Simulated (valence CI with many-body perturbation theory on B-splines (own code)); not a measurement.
# E1 line list for Fl¹⁰¹⁺

Calculated by configuration interaction combined with many-body perturbation theory (CI+MBPT): three valence electrons over a frozen Dirac-Fock core [Ne], a basis of 11 s, 11 p, 9 d, 7 f, 5 g, 2 h, 1 i functions for each j, with the one-electron correlation potential Σ1, the two-electron term Σ2, the three-electron term Σ3, Breit, model QED; selected CI, second order for the rest (own B-spline code, finite nucleus).

The last digits are not significant, and no measured levels were compared; by estimate large intervals hold to a few tenths of a per cent, small ones and those within an open d or f shell to about a per cent. The start configuration was taken from a lighter ion of the sequence.

Lines 51 to 100 of 237 in falling wavelength, among levels below 70161 × 10³ cm⁻¹, chosen from the strongest by gf and those to the six lowest levels. Wavelengths and rates use the calculated energies. Electric multipoles are in the length gauge, E1 and E2 with the static RPA response of the core. Weak lines are less certain than strong ones. Lines between different terms over intervals too small for the method are left out, as are lines whose strength nearly cancels. The highest levels of a list are the least certain.

Levels are named by their leading jj configuration (3d3/2^4 stands for four electrons in 3d with j = 3/2), which in mixed levels can hold well under half, so a name can repeat and another be missing. Letters in brackets count levels of one name in rising energy.

| λ vac (Å) | Upper | Lower | A (s⁻¹) | S (a.u.) with core polarisation | S without |
| --- | --- | --- | --- | --- | --- |
| 12.76 | (3s 3p3/2 3d5/2) J=1/2 | (3s 3p3/2^2) J=1/2 | 3.65e+12 | 7.50e-03 | 7.55e-03 |
| 12.73 | (3p1/2 3d3/2 3d5/2) J=9/2 | (3p1/2 3p3/2 3d3/2) J=7/2 | 3.10e+12 | 3.16e-02 | 3.18e-02 |
| 12.71 | (3p1/2 3d3/2 3d5/2) J=3/2 | (3p1/2 3p3/2 3d3/2) J=1/2 [a] | 1.17e+12 | 4.74e-03 | 4.78e-03 |
| 12.70 | (3s 3p3/2 3d5/2) J=5/2 [a] | (3s 3p3/2^2) J=5/2 | 2.61e+12 | 1.58e-02 | 1.59e-02 |
| 12.67 | (3s 3d3/2 3d5/2) J=7/2 [a] | (3s 3p3/2 3d3/2) J=5/2 [b] | 3.83e+12 | 3.07e-02 | 3.10e-02 |
| 12.65 | (3p1/2 3p3/2 3d5/2) J=3/2 [b] | (3p1/2 3p3/2^2) J=1/2 | 1.92e+12 | 7.65e-03 | 7.71e-03 |
| 12.64 | (3s 3p1/2 3d5/2) J=5/2 [b] | (3s 3p1/2 3p3/2) J=3/2 [b] | 2.13e+12 | 1.27e-02 | 1.28e-02 |
| 12.63 | (3p1/2 3d3/2 3d5/2) J=7/2 | (3p1/2 3p3/2 3d3/2) J=5/2 [a] | 2.25e+12 | 1.79e-02 | 1.80e-02 |
| 12.63 | (3s 3d3/2 3d5/2) J=3/2 [b] | (3s 3p3/2 3d3/2) J=3/2 [b] | 1.63e+12 | 6.48e-03 | 6.53e-03 |
| 12.63 | (3p1/2 3d3/2 3d5/2) J=3/2 | (3p1/2 3p3/2 3d3/2) J=3/2 [a] | 1.96e+12 | 7.79e-03 | 7.85e-03 |
| 12.63 | (3s 3p3/2 3d5/2) J=5/2 [b] | (3s 3p3/2^2) J=3/2 | 5.60e+12 | 3.34e-02 | 3.36e-02 |
| 12.62 | (3p1/2 3d3/2 3d5/2) J=1/2 | (3p1/2 3p3/2 3d3/2) J=1/2 [a] | 2.91e+12 | 5.78e-03 | 5.83e-03 |
| 12.62 | (3p1/2 3p3/2 3d5/2) J=5/2 [a] | (3s 3p3/2 3d3/2) J=5/2 [a] | 1.83e+12 | 1.09e-02 | 1.10e-02 |
| 12.60 | (3s 3d3/2 3d5/2) J=5/2 [a] | (3s 3p3/2 3d3/2) J=3/2 [a] | 2.93e+12 | 1.73e-02 | 1.75e-02 |
| 12.59 | (3s 3p1/2 3d5/2) J=3/2 | (3s 3p1/2 3p3/2) J=3/2 [b] | 6.26e+11 | 2.47e-03 | 2.49e-03 |
| 12.57 | (3s^2 3d5/2) J=5/2 | (3s^2 3p3/2) J=3/2 | 3.65e+12 | 2.15e-02 | 2.16e-02 |
| 12.57 | (3p1/2 3d3/2 3d5/2) J=5/2 | (3p1/2 3p3/2 3d3/2) J=5/2 [a] | 1.25e+12 | 7.37e-03 | 7.42e-03 |
| 12.55 | (3s 3p1/2 3d5/2) J=7/2 | (3s 3p1/2 3p3/2) J=5/2 | 3.18e+12 | 2.48e-02 | 2.50e-02 |
| 12.54 | (3p1/2^2 3d5/2) J=5/2 | (3p1/2^2 3p3/2) J=3/2 | 2.20e+12 | 1.29e-02 | 1.30e-02 |
| 12.54 | (3s 3p3/2 3d5/2) J=7/2 [a] | (3s 3p3/2^2) J=5/2 | 4.32e+12 | 3.36e-02 | 3.38e-02 |
| 12.53 | (3p1/2 3p3/2 3d5/2) J=5/2 [b] | (3p1/2 3p3/2^2) J=3/2 | 4.65e+12 | 2.71e-02 | 2.73e-02 |
| 12.53 | (3s 3d3/2 3d5/2) J=3/2 [a] | (3p1/2 3p3/2^2) J=1/2 | 8.48e+11 | 3.30e-03 | 3.32e-03 |
| 12.52 | (3s 3p3/2 3d5/2) J=3/2 [b] | (3s 3p3/2^2) J=1/2 | 2.86e+12 | 1.11e-02 | 1.11e-02 |
| 12.49 | (3s 3p1/2 3d5/2) J=5/2 [a] | (3s 3p1/2 3p3/2) J=3/2 [a] | 3.41e+12 | 1.97e-02 | 1.99e-02 |
| 12.44 | (3s 3d3/2 3d5/2) J=3/2 [a] | (3s 3p3/2 3d3/2) J=3/2 [a] | 7.97e+11 | 3.03e-03 | 3.05e-03 |
| 12.44 | (3p1/2 3p3/2 3d5/2) J=7/2 [b] | (3s 3p3/2 3d3/2) J=5/2 [a] | 3.97e+12 | 3.02e-02 | 3.04e-02 |
| 12.40 | (3s 3d3/2 3d5/2) J=3/2 [a] | (3s 3p3/2 3d3/2) J=1/2 [a] | 1.86e+12 | 7.00e-03 | 7.05e-03 |
| 12.31 | (3s 3p1/2 3d5/2) J=5/2 [b] | (3s 3p1/2 3p3/2) J=5/2 | 6.14e+11 | 3.39e-03 | 3.41e-03 |
| 12.28 | (3s 3d3/2 3d5/2) J=9/2 | (3s 3p3/2 3d3/2) J=7/2 | 3.25e+12 | 2.97e-02 | 2.99e-02 |
| 12.26 | (3s 3p1/2 3d5/2) J=3/2 | (3s 3p1/2 3p3/2) J=5/2 | 6.60e+10 | 2.40e-04 | 2.42e-04 |
| 12.12 | (3s 3d3/2 3d5/2) J=7/2 [b] | (3s 3p3/2 3d3/2) J=7/2 | 5.41e+11 | 3.80e-03 | 3.83e-03 |
| 12.09 | (3s 3p3/2 3d5/2) J=7/2 [b] | (3s 3p3/2^2) J=5/2 | 1.53e+12 | 1.07e-02 | 1.07e-02 |
| 12.06 | (3p1/2^2 3d3/2) J=3/2 | (3s^2 3p3/2) J=3/2 | 2.03e+08 | 7.04e-07 | 7.12e-07 |
| 11.92 | (3s 3p1/2 3d5/2) J=5/2 [b] | (3s 3p1/2 3p3/2) J=3/2 [a] | 4.46e+09 | 2.23e-05 | 2.25e-05 |
| 11.88 | (3s 3p1/2 3d5/2) J=3/2 | (3s 3p1/2 3p3/2) J=3/2 [a] | 2.46e+11 | 8.12e-04 | 8.19e-04 |
| 4.096 | (3s^2 3p3/2) J=3/2 | (3s 3p1/2^2) J=1/2 | 1.36e+11 | 1.84e-05 | 1.86e-05 |
| 3.419 | (3s 3p1/2 3p3/2) J=3/2 [a] | (3s^2 3p1/2) J=1/2 | 1.98e+12 | 1.56e-04 | 1.57e-04 |
| 3.417 | (3s 3p3/2 3d3/2) J=5/2 [b] | (3s^2 3d3/2) J=3/2 | 1.63e+13 | 1.92e-03 | 1.94e-03 |
| 3.410 | (3p1/2 3p3/2 3d5/2) J=7/2 [a] | (3s 3p1/2 3d5/2) J=5/2 [b] | 9.69e+12 | 1.52e-03 | 1.53e-03 |
| 3.410 | (3s 3p3/2 3d5/2) J=5/2 [a] | (3s^2 3d5/2) J=5/2 | 3.11e+13 | 3.66e-03 | 3.69e-03 |
| 3.400 | (3s 3p3/2^2) J=5/2 | (3s^2 3p3/2) J=3/2 | 5.97e+13 | 6.95e-03 | 7.02e-03 |
| 3.398 | (3p1/2 3p3/2^2) J=3/2 | (3s 3p1/2 3p3/2) J=1/2 | 8.76e+13 | 6.78e-03 | 6.85e-03 |
| 3.395 | (3p1/2 3p3/2 3d5/2) J=3/2 [a] | (3s 3p1/2 3d5/2) J=3/2 | 6.79e+13 | 5.25e-03 | 5.30e-03 |
| 3.392 | (3p1/2 3p3/2 3d5/2) J=7/2 [a] | (3s 3p1/2 3d5/2) J=7/2 | 1.34e+13 | 2.06e-03 | 2.08e-03 |
| 3.391 | (3p1/2 3p3/2 3d3/2) J=5/2 [b] | (3s 3p1/2 3d3/2) J=3/2 [b] | 9.62e+13 | 1.11e-02 | 1.12e-02 |
| 3.391 | (3s 3p1/2 3d3/2) J=3/2 [a] | (3s 3p1/2^2) J=1/2 | 6.76e+11 | 5.21e-05 | 5.24e-05 |
| 3.390 | (3s 3p3/2 3d3/2) J=5/2 [a] | (3s 3p1/2 3p3/2) J=3/2 [b] | 4.37e+13 | 5.04e-03 | 5.09e-03 |
| 3.389 | (3p1/2 3p3/2 3d5/2) J=5/2 [a] | (3s 3p1/2 3d5/2) J=5/2 [b] | 4.70e+13 | 5.41e-03 | 5.46e-03 |
| 3.388 | (3s 3p3/2 3d5/2) J=3/2 [a] | (3s^2 3d5/2) J=5/2 | 2.02e+13 | 1.55e-03 | 1.56e-03 |
| 3.387 | (3p1/2 3p3/2 3d5/2) J=9/2 | (3s 3p1/2 3d5/2) J=7/2 | 5.44e+13 | 1.04e-02 | 1.05e-02 |

Run time: the calculation behind this needed 1.7 min of wall time on one thread of Arm Neoverse V1. The host was shared with other jobs, which can slow a run.
